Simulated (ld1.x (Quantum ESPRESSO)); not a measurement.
# Ac (Z = 89), TM: configuration errors across variants

| Item | Value |
| --- | --- |
| Element | Ac |
| Generator | ld1.x (Quantum ESPRESSO) 7.5 |
| Type | norm-conserving Troullier–Martins (Kleinman–Bylander form) |
| Functional | Wu–Cohen |
| Relativity | scalar-relativistic |
| Frozen core | [Rn] |
| Valence charge | 3 |
| Reference configuration | 6d1 7s2 7p0 |
| Partial waves | 7p (bound, empty): rc 3.70 bohr; 6d (bound): rc 4.10 bohr; 5f channel at 0.15 Ry: rc 4.35 bohr; 7s (bound): rc 3.50 bohr |
| Local potential | the s channel |
| Core correction | none |

All-electron excitation energies from the reference (eV): (1) 6d1 7s1 7p0 6.295; (2) 6d1 7s0 7p0 17.482; (3) 6d1 7s1.5 7p0 2.558; (4) 6d2 7s1 7p0 1.766; (5) 6d1 7s0 7p2 5.911; (6) 6d0 7s2 7p0 5.156; (7) 6d1 7s0 7p1 9.912.

2 further variants failed, have other tests or too few solved ones, and are left out.

A true bound ghost makes a file unfit for plane-wave use even where its test errors are small: the radial tests pick states by their node count and pass the ghost by.

Errors AE − PS in meV (a dash: test not solved or not reliable):

| change | (1) | (2) | (3) | (4) | (5) | (6) | (7) | bound ghosts |
| --- | --- | --- | --- | --- | --- | --- | --- | --- |
| base | -32 | -117 | -6.4 | +9.3 | +9.6 | +74 | -5.0 | p |
| wave 6d (bound): rc 4.10 bohr becomes 6d (bound): rc 5.58 bohr | -35 | -143 | -7.0 | +18 | +7.8 | +96 | -17 | p |
| wave 5f channel at 0.15 Ry: rc 4.35 bohr becomes 5f channel at 0.15 Ry: rc 4.08 bohr | -32 | -117 | -6.4 | +9.3 | +9.6 | +74 | -5.0 | p |

(1) Give the same row for: wave 7p (bound): rc 3.70 bohr becomes 7p (bound): rc 5.52 bohr.

## Answers

(1) -32, -117, -6.4, +9.3, -41, +74, -43; bound ghosts: none.

Time and hardware: 4 timed runs behind this needed 2.4 to 3.7 s of wall time each, on one thread (processor not recorded).
